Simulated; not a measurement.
Relaxation of [Cr(C6H5Me)2]+ (C₁₄H₁₆Cr⁺) with UKS PBE-D4/def2-SVP.

```sh
$ dft run in.yaml --threads 2 --pin off --events-out ev --progress --plain --max-ram 22528MiB --backend cuda --devices 0, --max-vram 18GiB
```

```yaml
crystal:
  periodic: [false, false, false]
  atoms:
    - {symbol: Cr, position_ang: [0.190820, 0.017790, 0.001200]}
    - {symbol: C, position_ang: [-0.349030, 1.364840, 1.766750]}
    - {symbol: C, position_ang: [-0.892580, 2.753550, 1.835870]}
    - {symbol: C, position_ang: [-1.207770, 0.252200, 1.760180]}
    - {symbol: C, position_ang: [-0.693650, -1.056600, 1.755170]}
    - {symbol: C, position_ang: [0.695130, -1.267410, 1.802400]}
    - {symbol: C, position_ang: [1.563040, -0.168640, 1.799330]}
    - {symbol: C, position_ang: [1.044480, 1.136050, 1.743200]}
    - {symbol: H, position_ang: [-1.000350, 3.051740, 2.879690]}
    - {symbol: H, position_ang: [-0.222470, 3.462830, 1.356930]}
    - {symbol: H, position_ang: [-1.873130, 2.816280, 1.371240]}
    - {symbol: H, position_ang: [-2.277540, 0.406160, 1.818490]}
    - {symbol: H, position_ang: [-1.369130, -1.899020, 1.817970]}
    - {symbol: H, position_ang: [1.088010, -2.271010, 1.891490]}
    - {symbol: H, position_ang: [2.630710, -0.319560, 1.885240]}
    - {symbol: H, position_ang: [1.718450, 1.981350, 1.796750]}
    - {symbol: C, position_ang: [-0.079380, -1.404810, -1.768990]}
    - {symbol: C, position_ang: [-0.359720, -2.869030, -1.843180]}
    - {symbol: C, position_ang: [-1.127120, -0.468100, -1.766420]}
    - {symbol: C, position_ang: [-0.861700, 0.913100, -1.760070]}
    - {symbol: C, position_ang: [0.464980, 1.374600, -1.799490]}
    - {symbol: C, position_ang: [1.519410, 0.453300, -1.785540]}
    - {symbol: C, position_ang: [1.248150, -0.924810, -1.732790]}
    - {symbol: H, position_ang: [-0.420940, -3.176390, -2.888130]}
    - {symbol: H, position_ang: [0.432960, -3.446350, -1.374370]}
    - {symbol: H, position_ang: [-1.308330, -3.112980, -1.371460]}
    - {symbol: H, position_ang: [-2.150200, -0.815350, -1.831970]}
    - {symbol: H, position_ang: [-1.679920, 1.617140, -1.828650]}
    - {symbol: H, position_ang: [0.668520, 2.433060, -1.888180]}
    - {symbol: H, position_ang: [2.541830, 0.797690, -1.863280]}
    - {symbol: H, position_ang: [2.066480, -1.631640, -1.779390]}
basis:
  gaussian: {orbitals: def2-SVP}
total_charge: 1
magnetization: {spin_polarized: true, initial_magnetization: 1}
hamiltonian: {xc: pbe, dispersion: d4}
scf: {lower_state_search: "off"}
output: {orbitals: {seedname: orbitals}}
relax: {f_tol: 0.03, max_steps: 70}
```

Run time 14 s (2 threads of AMD EPYC 7R13 on a shared host and a share (18 GiB) of an NVIDIA H100 80GB HBM3), peak host memory 0.97 GiB.

Positions (Å) and forces (eV/Å) at steps 1, 2, 3, 4, 5 of 5:

```xyz
31
step=1 energy=-43157.4738 eV
Cr    0.191    0.018    0.001    0.052    0.004    0.000
C    -0.349    1.365    1.767   -0.050    0.669   -0.400
C    -0.893    2.754    1.836    0.152   -0.400   -0.151
C    -1.208    0.252    1.760   -0.228   -0.145   -0.326
C    -0.694   -1.057    1.755   -0.056   -0.176   -0.066
C     0.695   -1.267    1.802   -0.097   -0.289   -0.293
C     1.563   -0.169    1.799    0.254    0.091   -0.330
C     1.044    1.136    1.743    0.056    0.146   -0.066
H    -1.000    3.052    2.880   -0.064    0.185    0.639
H    -0.222    3.463    1.357    0.369    0.483   -0.284
H    -1.873    2.816    1.371   -0.607    0.104   -0.278
H    -2.278    0.406    1.818   -0.631    0.084   -0.189
H    -1.369   -1.899    1.818   -0.404   -0.507   -0.177
H     1.088   -2.271    1.891    0.243   -0.611   -0.154
H     2.631   -0.320    1.885    0.643   -0.098   -0.160
H     1.718    1.981    1.797    0.402    0.487   -0.195
C    -0.079   -1.405   -1.769    0.070   -0.664    0.413
C    -0.360   -2.869   -1.843    0.067    0.411    0.156
C    -1.127   -0.468   -1.766   -0.262    0.110    0.313
C    -0.862    0.913   -1.760   -0.097    0.149    0.063
C     0.465    1.375   -1.799   -0.139    0.264    0.304
C     1.519    0.453   -1.786    0.257   -0.052    0.322
C     1.248   -0.925   -1.733    0.093   -0.110    0.064
H    -0.421   -3.176   -2.888   -0.033   -0.190   -0.640
H     0.433   -3.446   -1.374    0.454   -0.408    0.279
H    -1.308   -3.113   -1.371   -0.569   -0.213    0.278
H    -2.150   -0.815   -1.832   -0.605   -0.198    0.185
H    -1.680    1.617   -1.829   -0.492    0.425    0.174
H     0.669    2.433   -1.888    0.125    0.644    0.155
H     2.542    0.798   -1.863    0.615    0.211    0.166
H     2.066   -1.632   -1.779    0.483   -0.409    0.197
31
step=2 energy=-43158.1157 eV
Cr    0.192    0.018    0.001    0.004    0.000    0.000
C    -0.353    1.374    1.694    0.037    0.222   -0.099
C    -0.900    2.768    1.779    0.054   -0.135   -0.115
C    -1.221    0.246    1.678   -0.129   -0.102   -0.233
C    -0.699   -1.076    1.689   -0.080   -0.162   -0.218
C     0.704   -1.291    1.713   -0.028   -0.214   -0.245
C     1.582   -0.178    1.708    0.177    0.055   -0.258
C     1.054    1.141    1.687    0.079    0.078   -0.198
H    -1.007    3.052    2.842   -0.015    0.039    0.157
H    -0.224    3.499    1.309    0.097    0.152   -0.090
H    -1.895    2.844    1.315   -0.177    0.043   -0.090
H    -2.308    0.401    1.649   -0.038    0.004   -0.063
H    -1.385   -1.934    1.659   -0.022   -0.025   -0.045
H     1.106   -2.313    1.705    0.002   -0.017   -0.054
H     2.669   -0.334    1.698    0.018    0.003   -0.068
H     1.741    1.998    1.656    0.032    0.044   -0.036
C    -0.082   -1.415   -1.695    0.077   -0.208    0.100
C    -0.365   -2.885   -1.786    0.024    0.138    0.118
C    -1.142   -0.464   -1.686   -0.153    0.082    0.230
C    -0.872    0.931   -1.695   -0.114    0.138    0.216
C     0.468    1.399   -1.708   -0.065    0.203    0.247
C     1.535    0.466   -1.696    0.183   -0.024    0.259
C     1.258   -0.928   -1.677    0.094   -0.051    0.195
H    -0.427   -3.178   -2.850   -0.008   -0.040   -0.157
H     0.437   -3.482   -1.325    0.123   -0.131    0.090
H    -1.326   -3.145   -1.316   -0.164   -0.074    0.090
H    -2.182   -0.816   -1.664   -0.038   -0.011    0.061
H    -1.703    1.649   -1.670   -0.026    0.020    0.045
H     0.677    2.478   -1.699   -0.003    0.014    0.055
H     2.575    0.819   -1.677    0.018   -0.002    0.067
H     2.090   -1.644   -1.640    0.041   -0.041    0.036
31
step=3 energy=-43158.3124 eV
Cr    0.191    0.018    0.001   -0.028   -0.004   -0.001
C    -0.351    1.362    1.617   -0.012    0.001    0.037
C    -0.902    2.757    1.685   -0.004   -0.003    0.014
C    -1.221    0.223    1.578   -0.072    0.019    0.085
C    -0.699   -1.106    1.570   -0.049   -0.106    0.071
C     0.709   -1.320    1.577    0.050   -0.101    0.061
C     1.592   -0.198    1.582    0.102   -0.039    0.076
C     1.062    1.127    1.598    0.041    0.036    0.092
H    -1.014    3.042    2.754   -0.008    0.016   -0.039
H    -0.223    3.498    1.219   -0.007   -0.018   -0.015
H    -1.902    2.837    1.217    0.015   -0.008   -0.014
H    -2.309    0.378    1.509    0.035    0.001   -0.002
H    -1.385   -1.963    1.496    0.023    0.036   -0.011
H     1.114   -2.342    1.514   -0.019    0.054   -0.017
H     2.680   -0.353    1.515   -0.059    0.013   -0.004
H     1.749    1.986    1.551   -0.013   -0.013   -0.016
C    -0.084   -1.402   -1.619   -0.011   -0.003   -0.036
C    -0.369   -2.875   -1.691   -0.005    0.002   -0.016
C    -1.148   -0.442   -1.587   -0.067   -0.032   -0.084
C    -0.878    0.960   -1.575   -0.065    0.096   -0.071
C     0.468    1.429   -1.572    0.030    0.109   -0.061
C     1.540    0.487   -1.570    0.094    0.058   -0.076
C     1.263   -0.913   -1.589    0.046   -0.028   -0.092
H    -0.434   -3.171   -2.760   -0.004   -0.018    0.039
H     0.436   -3.480   -1.231   -0.010    0.017    0.017
H    -1.336   -3.138   -1.219    0.013    0.011    0.014
H    -2.189   -0.794   -1.526    0.034    0.005    0.002
H    -1.710    1.677   -1.508    0.029   -0.031    0.011
H     0.677    2.507   -1.506   -0.009   -0.058    0.016
H     2.581    0.839   -1.495   -0.055   -0.024    0.004
H     2.095   -1.631   -1.536   -0.015    0.010    0.015
31
step=4 energy=-43158.3241 eV
Cr    0.192    0.018    0.001   -0.004   -0.001    0.000
C    -0.350    1.349    1.631   -0.004   -0.015   -0.037
C    -0.904    2.745    1.667   -0.004    0.001    0.044
C    -1.220    0.209    1.595   -0.005   -0.015    0.008
C    -0.696   -1.120    1.579    0.001   -0.008   -0.009
C     0.714   -1.333    1.582    0.006   -0.006   -0.016
C     1.595   -0.210    1.597   -0.003   -0.003    0.000
C     1.064    1.116    1.618    0.016   -0.010    0.009
H    -1.029    3.055    2.727   -0.007    0.017   -0.030
H    -0.222    3.475    1.190   -0.001   -0.010   -0.007
H    -1.898    2.811    1.185    0.010   -0.008   -0.005
H    -2.306    0.364    1.524    0.004    0.000    0.003
H    -1.381   -1.976    1.494    0.001    0.009    0.005
H     1.118   -2.352    1.502   -0.002    0.011    0.004
H     2.681   -0.362    1.525   -0.006    0.005    0.004
H     1.749    1.974    1.566   -0.001   -0.003    0.003
C    -0.085   -1.389   -1.632   -0.008    0.015    0.037
C    -0.374   -2.863   -1.672   -0.003   -0.002   -0.044
C    -1.149   -0.428   -1.604   -0.008    0.014   -0.008
C    -0.878    0.975   -1.584   -0.001    0.008    0.009
C     0.469    1.442   -1.577    0.005    0.006    0.016
C     1.541    0.499   -1.585   -0.003    0.003    0.000
C     1.262   -0.901   -1.609    0.014    0.013   -0.009
H    -0.444   -3.187   -2.733   -0.003   -0.018    0.031
H     0.432   -3.457   -1.199   -0.004    0.010    0.008
H    -1.337   -3.112   -1.188    0.007    0.010    0.005
H    -2.189   -0.779   -1.540    0.004    0.000   -0.003
H    -1.708    1.691   -1.506    0.003   -0.009   -0.005
H     0.680    2.518   -1.495    0.000   -0.011   -0.004
H     2.580    0.848   -1.505   -0.005   -0.006   -0.004
H     2.093   -1.620   -1.552   -0.001    0.002   -0.003
31
step=5 energy=-43158.3257 eV
Cr    0.193    0.018    0.001    0.003    0.000    0.000
C    -0.350    1.341    1.630   -0.005   -0.010   -0.013
C    -0.906    2.736    1.654   -0.003    0.004    0.023
C    -1.218    0.200    1.597    0.004   -0.014   -0.002
C    -0.693   -1.129    1.575    0.003    0.012   -0.006
C     0.717   -1.340    1.575    0.001    0.008   -0.008
C     1.597   -0.216    1.598   -0.014    0.008    0.001
C     1.064    1.109    1.624    0.008   -0.009   -0.003
H    -1.039    3.061    2.708   -0.001    0.003   -0.014
H    -0.223    3.460    1.170    0.000   -0.002   -0.003
H    -1.897    2.795    1.164    0.002   -0.003   -0.002
H    -2.305    0.353    1.526   -0.002    0.000    0.000
H    -1.377   -1.985    1.489   -0.003    0.000    0.001
H     1.124   -2.358    1.492    0.002   -0.001    0.001
H     2.683   -0.366    1.528    0.004    0.001    0.000
H     1.749    1.968    1.575    0.001    0.000    0.002
C    -0.087   -1.381   -1.632   -0.008    0.009    0.013
C    -0.378   -2.854   -1.659   -0.001   -0.005   -0.023
C    -1.149   -0.418   -1.605    0.002    0.014    0.003
C    -0.876    0.984   -1.580    0.005   -0.012    0.006
C     0.471    1.450   -1.571    0.003   -0.008    0.008
C     1.542    0.506   -1.586   -0.012   -0.010   -0.001
C     1.261   -0.894   -1.615    0.007    0.010    0.002
H    -0.451   -3.196   -2.714    0.000   -0.003    0.014
H     0.427   -3.443   -1.178   -0.001    0.002    0.004
H    -1.340   -3.095   -1.168    0.001    0.003    0.001
H    -2.190   -0.768   -1.542   -0.002    0.000    0.000
H    -1.706    1.700   -1.500   -0.003    0.000   -0.001
H     0.684    2.524   -1.485    0.002    0.002   -0.001
H     2.582    0.853   -1.508    0.005   -0.001    0.000
H     2.091   -1.614   -1.561    0.001    0.000   -0.002
```
